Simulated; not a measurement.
Basis sets compared for AlMe2I (C2H6AlI). Total charge 0; singlet. Geometry PBE-D4/def2-SVP. The program on 2 threads of AMD EPYC 7R13 on a shared host; times are rough, and most runs start from earlier orbitals.

```xyz
10

Al   -0.4936    0.1278    0.3219
C    -0.3198    0.9491   -1.4489
H    -0.3448    0.1669   -2.2388
H     0.6592    1.4659   -1.5476
H    -1.1228    1.6800   -1.6678
C     0.8276   -1.0826    1.1157
H     1.7730   -0.5348    1.3218
H     1.0848   -1.9021    0.4106
H     0.4834   -1.5354    2.0663
I    -2.5470    0.6651    1.6668
```

In the def2 sets I takes a core potential, while STO-3G treats all electrons; there is no spin–orbit coupling.

STO-3G and 6-31G are all-electron sets without relativity, so their totals don't compare with the def2 sets.

Binding counts from free atoms (Al doublet, C triplet, H doublet, I doublet) in the same basis, without a counterpoise term.

| level | functions | energy (Eh) | HOMO (eV) | LUMO (eV) | binding per atom (eV) | wall time |
| --- | --- | --- | --- | --- | --- | --- |
| HF/STO-3G | 52 | -7168.1289 | -6.83 | 7.77 | – | 0.4 s |
| HF/def2-TZVP | 185 | -617.9258 | -9.84 | 1.77 | 2.75 | 2.7 s |
| PBE-D4/def2-SVP | 102 | -619.6285 | -6.07 | -1.72 | 3.64 | 1.1 s |
| PBE-D4/def2-TZVP | 185 | -619.8143 | -6.19 | -1.77 | 3.62 | 2 s |
| r2SCAN-D4/def2-TZVP | 185 | -620.1166 | -6.48 | -1.46 | 3.61 | 3.9 s |
| PBE0-D4/def2-SVP | 102 | -619.7002 | -7.25 | -1.01 | 3.61 | 1.7 s |
| PBE0-D4/def2-TZVP (with forces) | 185 | -619.8805 | -7.32 | -1.02 | 3.60 | 4.6 s |

(1) Estimate the rows for PBE-D4/def2-TZVPD, r2SCAN-D4/def2-TZVPD, PBE0-D4/def2-TZVPD.

## Answers

(1) 
```
               level  functions  energy (Eh)  HOMO (eV)  LUMO (eV)  binding per atom (eV)  wall time
   PBE-D4/def2-TZVPD        230    -619.8150      -6.21      -1.78                   3.62      3.1 s
r2SCAN-D4/def2-TZVPD        230    -620.1172      -6.48      -1.47                   3.61      5.5 s
  PBE0-D4/def2-TZVPD        230    -619.8811      -7.33      -1.03                   3.60      4.4 s
```
